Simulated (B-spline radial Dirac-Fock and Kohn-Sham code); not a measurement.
Form factor and incoherent scattering function of Am⁸²⁺

System: Am⁸²⁺ in the configuration 1s2 2s2 2p6 3s2 3p1.

Input of the calculation (task.json; shells as n, l, electrons):

```json
{"items": [{
  "Z": 95,
  "q": 82,
  "cfg": [[1, 0, 2], [2, 0, 2], [2, 1, 6], [3, 0, 2], [3, 1, 1]],
  "A": 243,
  "rrms": 5.9048,
  "do": ["scatter"],
  "s": [0.0, 0.06, 0.08, 0.09, 0.11, 0.14, 0.17, 0.2, 0.24, 0.3, 0.36, 0.43, 0.52, 0.63, 0.77, 0.93, 1.12, 1.35, 1.64, 1.98, 2.4, 2.9, 3.51],
  "pz": [0, 0.1, 0.2, 0.3, 0.4, 0.5, 0.6, 0.8, 1.0, 1.2, 1.4, 1.6, 1.8, 2.0, 2.5, 3.0, 4.0, 5.0, 7.0, 10.0, 15.0, 20.0, 30.0, 40.0, 60.0, 100.0],
  "hv_scatter": [1000, 8047.8, 20000, 30000, 50000, 200000, 500000, 1000000]
}]}
```

Launch: `python xray_run.py task.json out`

The computed values come from an atomic code on a B-spline grid: configuration-average Dirac-Fock orbitals. f₀ is the Fourier transform of the spherical electron density, S the Waller-Hartree incoherent function, and s = sin θ/λ. The electron scattering factor follows from the Mott-Bethe formula f_e = 0.023934 Å⁻¹·(Z − f₀)/s².

```csv
s (Å⁻¹),f₀,S,f_e (Å)
0,13.000,0.000,–
0.06,12.998,0.003,545.178
0.08,12.996,0.006,306.669
0.09,12.995,0.007,242.310
0.11,12.992,0.011,162.212
0.14,12.988,0.018,100.147
0.17,12.982,0.026,67.925
0.2,12.975,0.036,49.080
0.24,12.964,0.052,34.088
0.3,12.944,0.082,21.821
0.36,12.919,0.117,15.158
0.43,12.885,0.166,10.629
0.52,12.833,0.241,7.273
0.63,12.756,0.349,4.960
0.77,12.639,0.512,3.325
0.93,12.480,0.729,2.284
1.12,12.260,1.020,1.579
1.35,11.953,1.410,1.091
1.64,11.517,1.935,0.743
1.98,10.956,2.561,0.513
2.4,10.228,3.298,0.352
2.9,9.365,4.084,0.244
3.51,8.387,4.902,0.168
```

f₀ starts at the number of electrons, 13. The sum of ⟨r²⟩ over the electrons is 0.08518 bohr². For an ion f_e diverges as s goes to zero, because of the net charge.
